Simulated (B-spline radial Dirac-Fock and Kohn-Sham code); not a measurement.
# Core and valence levels of At²⁺

System: the At²⁺ ion, [Xe] 4f14 5d10 6s2 6p3; nuclear rms radius 5.5391 fm (A = 210).

These are calculated numbers from a radial atomic solver; the model is relaxed Dirac-Fock hole states (ΔSCF) with Breit and QED corrections and a finite nucleus. Correlation and solid-state effects are left out. Energies are counted from the vacuum level. Subshells whose hole state is unreliable or did not converge are left out.

All terms are in eV, carry their sign (relaxation lowers the binding energy) and add up to the binding energy; ⟨r⟩ is the mean radius of the orbital in the initial state.

```csv
subshell,−ε (Koopmans),relaxation,Gaunt,retardation,QED,binding energy,⟨r⟩ (bohr)
1s,96403.8,-97.54,-403.32,38.26,-193.64,95747.6,0.015
2s,17648.2,-58.31,-46.89,3.50,-30.47,17516.0,0.064
2p1/2,16941.9,-63.63,-79.90,8.08,-1.32,16805.2,0.052
2p3/2,14338.3,-58.87,-52.50,11.95,-3.61,14235.2,0.061
3s,4395.8,-32.53,-8.82,0.62,-7.14,4347.9,0.165
3p1/2,4077.7,-33.95,-15.33,1.30,-0.50,4029.3,0.156
3p3/2,3483.8,-31.32,-9.63,2.33,-0.93,3444.2,0.173
3d3/2,2971.8,-34.70,-6.74,0.63,0.54,2931.5,0.150
3d5/2,2848.0,-33.81,-4.63,0.69,0.22,2810.4,0.155
4s,1091.4,-14.05,-1.84,0.12,-1.82,1073.8,0.363
4p1/2,950.9,-14.16,-3.33,0.27,-0.08,933.6,0.363
4p3/2,800.6,-12.67,-1.86,0.52,-0.19,786.4,0.397
4d3/2,572.8,-12.72,-0.93,0.07,0.16,559.4,0.399
4d5/2,544.5,-12.28,-0.45,0.08,0.08,532.0,0.410
4f5/2,246.1,-12.57,0.24,-0.09,0.13,233.8,0.414
4f7/2,239.4,-12.33,0.45,-0.08,0.11,227.6,0.419
5s,232.0,-4.41,-0.30,0.01,-0.38,226.9,0.796
5p3/2,148.9,-3.55,-0.25,0.09,-0.02,145.2,0.923
5d3/2,71.18,-2.80,-0.02,-0.01,0.04,68.40,1.093
5d5/2,67.02,-2.62,0.04,0.00,0.03,64.47,1.129
6s,42.45,-0.59,-0.03,0.00,-0.06,41.76,1.924
6p,27.47,-0.36,-0.04,0.01,0.00,27.08,2.439
```

For the deepest level, K (1s), the Breit terms make up -0.381 % of the binding energy, QED -0.202 % and orbital relaxation -0.102 %.

Spin-orbit splittings: 2p 2569.9 eV, 3p 585.1 eV, 3d 121.1 eV, 4p 147.2 eV, 4d 27.44 eV, 4f 6.26 eV, 5d 3.93 eV.

Going to the tabulated ground configuration of the next ion removes an electron from P2,3 (6p), computed at 27.08 eV. NIST lists 26.58 ± 0.05 eV as the ionisation energy of this species (semi-empirical), -0.50 eV from the computed value. Where a p, d or f shell is open in either ion the computed value averages over both j values and all terms, while the table refers to the lowest levels; that difference holds spin-orbit splitting (largest in heavy or highly charged ions), term energies where several electrons share open shells, and correlation, and it can reach 10 % or more.
